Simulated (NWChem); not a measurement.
```tsv
	SMILES	formula	geometry optimised at
A	[Cl][K]	KCl	PBE0/def2-SVP
B	c1cncnc1	C4H4N2	PBE-D3(BJ)/def2-SVP
C	FC(F)(F)[SiH3]	CH3F3Si	PBE0/def2-SVP
D	[Mg]([CH3])[CH3]	C2H6Mg	B3LYP/6-31G* (spherical d)
```

Problem. Rank by dipole moment, lowest first, as NWChem gives it at B3LYP/def2-SVP.

Solution. D (0.00 D), C (1.90 D), B (2.26 D), A (9.34 D)
